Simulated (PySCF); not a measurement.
Structure problem from calculated spectra and properties.

Formula: C7H9PSi.

* Rotational structure: rotational constants A, B, C: 2.237, 0.749, 0.565 GHz [GFN2-xTB]
* NMR, other nuclei: isotropic shieldings of nuclei other than C and H, by class: 414 (1 Si), 90 (1 P) ppm [GIAO PBE0/pcSseg-1]
* 13C NMR: chemical shifts (computed TMS as zero) by class: 176.4 (1 C), 163.4 (1 C), 148.5 (1 C), 146.6 (1 C), 143.5 (1 C), 137.9 (1 C), 121.5 (1 C) ppm [GIAO PBE0/pcSseg-1]
* 1H NMR: chemical shifts (computed TMS as zero) by class: 9.19 (1 H), 8.05 (1 H), 7.85 (1 H), 7.42 (1 H), 6.95 (1 H), 5.64 (1 H), 4.59 (3 H) ppm [GIAO PBE0/pcSseg-1]
* Dipole: 0.91 D [PBE0/pcSseg-1]

Electronic properties: PySCF, gas phase, density fitting. Levels stand in brackets. The structure is a single GFN2-xTB conformer in the gas phase; no vibrational or solvent corrections. GFN2-xTB frequencies show an imaginary mode (34i cm⁻¹), so this geometry is no minimum at that level. NMR classes are plain means over equivalent atoms (diastereotopic ones count apart unless rotation or inversion swaps them), as if these changed places fast.

**Question.** What is the compound? Reason from the data.

**Answer.** Numbering: `[CH2:1]=[CH:2][c:3]1[cH:4][c:5]([SiH3:6])[cH:7][cH:8][p:9]1`. 7 carbons fall into 7 classes; from least to most shielded: substituted aromatic carbon [C3] (176.4 ppm), aromatic CH carbon [C8] (163.4 ppm), alkene CH carbon [C2] (148.5 ppm), aromatic CH carbon [C4] (146.6 ppm), aromatic CH carbon [C7] (143.5 ppm), substituted aromatic carbon [C5] (137.9 ppm), terminal =CH2 carbon [C1] (121.5 ppm). Hydrogen classes from least to most shielded: 1 H on an aromatic CH carbon, C8 (9.19 ppm), 1 H on an aromatic CH carbon, C7 (8.05 ppm), 1 H on an aromatic CH carbon, C4 (7.85 ppm), 1 H on a terminal =CH2 carbon, C1 (7.42 ppm), 1 H on an alkene CH carbon, C2 (6.95 ppm), 1 H on a terminal =CH2 carbon, C1 (5.64 ppm), 3 H on an SiH3 silicon, Si6 (4.59 ppm). The other shieldings belong to: 414 ppm, SiH3 silicon [Si6]; 90 ppm, phosphorus bonded to 2 C [P9]. By its constants the optimised geometry is an asymmetric top. Structure: `C=Cc1cc([SiH3])ccp1`. Computed isomers that give other values at the same levels: `C#Cp1c(C)ccc1[SiH3]` (13C chemical shifts (computed TMS as zero) by class: 171.8 (1 C), 159.3 (1 C), 147.5 (1 C), 143.0 (1 C), 102.0 (1 C), 81.3 (1 C), 19.9 (1 C) ppm); `[H]/P=C(/[SiH3])c1ccccc1` (13C chemical shifts (computed TMS as zero) by class: 226.8 (1 C), 155.3 (1 C), 134.7 (1 C), 133.7 (2 C), 130.8 (2 C) ppm). The assignments are read from this structure; whether some other isomer fits the data as well wasn't checked.

Shape of the structure used: `[CH2:1]=[CH:2][c:3]1[cH:4][c:5]([SiH3:6])[cH:7][cH:8][p:9]1`: C1–C2–C3–C4 179°.

Cost: 3 timed runs behind this (PBE0/pcSseg-1 NMR shielding; inputs of 18 atoms) took 41 to 95 s of wall time each, on one thread of AMD EPYC (where recorded). Some hosts were shared with other jobs.
